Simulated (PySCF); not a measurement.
Spin states and ions at one geometry of [Ra(H2O)3]2+

PySCF 2.14.0, RKS TPSS, Ra CRENBL with ECP78, O def2-SVP, H def2-SVP; non-relativistic Hamiltonian with scalar-relativistic core potentials where named; density fitting; no spin-orbit coupling; singlets restricted, open shells unrestricted. The geometry is relaxed for charge +2, singlet, vacuum:

```xyz
10

Ra    0.0000    0.0000    0.0000
O     2.7430    0.0000    0.0000
H     3.3537   -0.6781    0.3600
H     3.3537    0.6781   -0.3600
O    -1.3715    2.3755    0.0000
H    -1.0896    3.2434    0.3600
H    -2.2641    2.5654   -0.3600
O    -1.3715   -2.3755    0.0000
H    -2.2641   -2.5653    0.3600
H    -1.0896   -3.2434   -0.3600
```

Energies count from the relaxed state; an electron taken off or put on is at rest in vacuum. Charges and spins are Mulliken's.

Question: Order these states by energy, lowest first.
A. charge +2, singlet, vacuum
B. charge +2, triplet, vacuum
C. charge +1, doublet, vacuum
D. charge +3, doublet, vacuum

Answer: C (-7.59 eV), A (0.00 eV), B (7.09 eV), D (21.29 eV).

Question: How do charge and spin on the first atom follow?

Answer: 
| state | spin squared | charge on Ra1 (e) | spin on Ra1 (e) | dipole about the centre of mass (D) |
| --- | --- | --- | --- | --- |
| charge +2, singlet, vacuum | 0.00 | 1.53 | 0.00 | 0.00 |
| charge +2, triplet, vacuum | 2.00 | 0.80 | 0.89 | 0.01 |
| charge +3, doublet, vacuum | 0.75 | 1.60 | 0.00 | 11.47 |
| charge +1, doublet, vacuum | 0.75 | 0.62 | 0.95 | 0.01 |

With an electron taken off (doublet) the charges change, summed by element, by Ra +0.06 e, O +0.63 e, H +0.31 e. The vertical ionisation energy is 21.29 eV, against −ε(HOMO) = 16.05 eV of the relaxed state. The level lies 5.2 eV too high, as is usual for semilocal functionals and global hybrids, which keep a self-interaction error.

With an electron put on (doublet) the charges change, summed by element, by Ra -0.91 e, O +0.11 e, H -0.19 e. The vertical electron affinity is 7.59 eV, against −ε(LUMO) = 9.47 eV of the relaxed state.

Open shells may have lower solutions than those found. Hard to converge, so the more doubtful: charge +2, triplet, vacuum; charge +3, doublet, vacuum.

No frequency check is given that shows the relaxed geometry to be a minimum.

Timing: 5 timed runs behind this (inputs of 10 atoms) needed 6.8 s to 2.9 min of wall time each (median 1.7 min), on 2 threads of Arm Neoverse V1. The hosts were shared with other jobs.
